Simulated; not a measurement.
Species: V III. Configuration: [Ne] 3s2 3p5.5 3d3 4p0.5 (fractional occupations, a model configuration).

Calculated with a radial shooting solver on a logarithmic mesh with Libxc functionals: scalar-relativistic Kohn-Sham, BLYP, spin-polarised, spherical densities, point nucleus; open shells are filled with parallel spins first.

Energy parts (eV):
| part | energy |
|---|---|
| total | -25788.036 |
| kinetic | 26029.761 |
| electron-nucleus | -60944.748 |
| Hartree | 10349.929 |
| exchange-correlation | -1222.978 |

Orbitals (lengths in bohr, moments of r in powers of bohr; <r^-3> diverges for s and p1/2):
orbital,occ.,eigenvalue (eV),<r^2>,<r>,<r^-3>,<r^4>
1s up,1,-5389.392,0.005935,0.06644,-,0.00009065
1s down,1,-5389.185,0.005935,0.06643,-,0.00009063
2s up,1,-624.5918,0.1125,0.3084,-,0.02224
2s down,1,-623.3271,0.1121,0.3080,-,0.02208
2p up,3,-525.3694,0.09266,0.2742,310.9,0.01764
2p down,3,-524.2712,0.09231,0.2737,311.7,0.01748
3s up,1,-92.2717,1.020,0.9410,-,1.675
3s down,1,-88.3523,1.031,0.9454,-,1.722
3p up,3,-65.9538,1.177,1.001,37.85,2.392
3p down,2.5,-62.1703,1.201,1.010,37.23,2.519
3d up,3,-26.0698,1.928,1.235,3.033,8.419
3d down,0,-22.7996,2.146,1.296,2.862,10.76
4p up,0.5,-14.6777,11.20,3.142,4.093,191.5

The highest occupied level is 4p up at -14.678 eV. The configuration is held as typed, so some empty levels lie below it. The density falls to 0.001 e/bohr^3 at r = 3.67 bohr.

The calculation behind this took 0.13 s on one thread (processor not recorded).
